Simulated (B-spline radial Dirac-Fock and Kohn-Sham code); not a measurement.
## Core and valence levels of Bh⁶¹⁺

System: bohrium as Bh⁶¹⁺, configuration [Kr] 4d10 (predicted ground configuration); nuclear rms radius 5.9733 fm (A = 270).

Level of theory: Dirac-Fock energy differences between relaxed states, corrected for Breit and QED terms; an atomic code on a B-spline grid. No correlation. Energies are counted from the vacuum level.

All terms are in eV, carry their sign (relaxation lowers the binding energy) and add up to the binding energy; ⟨r⟩ is the mean radius of the orbital in the initial state.

| subshell | −ε (Koopmans) | relaxation | Breit | QED | binding energy | ⟨r⟩ (bohr) |
| --- | --- | --- | --- | --- | --- | --- |
| K (1s) | 173632.7 | -85.07 | -829.62 | -445.10 | 172272.9 | 0.011 |
| L1 (2s) | 37438.4 | -36.24 | -115.00 | -82.09 | 37205.0 | 0.044 |
| L2 (2p1/2) | 36408.5 | -43.44 | -190.10 | -14.07 | 36160.9 | 0.035 |
| L3 (2p3/2) | 28010.4 | -33.48 | -88.11 | -12.13 | 27876.7 | 0.047 |
| M1 (3s) | 12421.9 | -11.12 | -25.97 | -19.20 | 12365.6 | 0.115 |
| M2 (3p1/2) | 11949.4 | -12.67 | -42.01 | -3.90 | 11890.8 | 0.107 |
| M3 (3p3/2) | 9886.1 | -9.38 | -18.98 | -3.69 | 9854.1 | 0.128 |
| M4 (3d3/2) | 9177.1 | -12.14 | -17.51 | 1.04 | 9148.5 | 0.109 |
| M5 (3d5/2) | 8805.7 | -11.04 | -12.00 | 0.21 | 8782.9 | 0.115 |
| N1 (4s) | 5572.9 | -2.03 | -8.36 | -6.13 | 5556.4 | 0.236 |
| N2 (4p1/2) | 5350.9 | -2.26 | -13.15 | -1.19 | 5334.3 | 0.231 |
| N3 (4p3/2) | 4680.2 | -1.62 | -5.71 | -1.22 | 4671.7 | 0.263 |
| N4 (4d3/2) | 4342.5 | -1.91 | -5.20 | 0.29 | ? | 0.251 |
| N5 (4d5/2) | 4221.0 | -1.67 | -3.47 | 0.03 | 4215.8 | 0.260 |

Question: Which binding energy belongs in the row of N4 (4d3/2)?

Answer: 4335.7 eV, the sum of the terms in that row (to rounding).

For the deepest level, K (1s), the Breit terms make up -0.482 % of the binding energy, QED -0.258 % and orbital relaxation -0.049 %.

Going to the tabulated ground configuration of the next ion removes an electron from N5 (4d5/2), computed at 4215.8 eV. NIST lists 4216 ± 12 eV as the ionisation energy of this species (theoretical), +0.15 eV from the computed value, within the stated uncertainty.
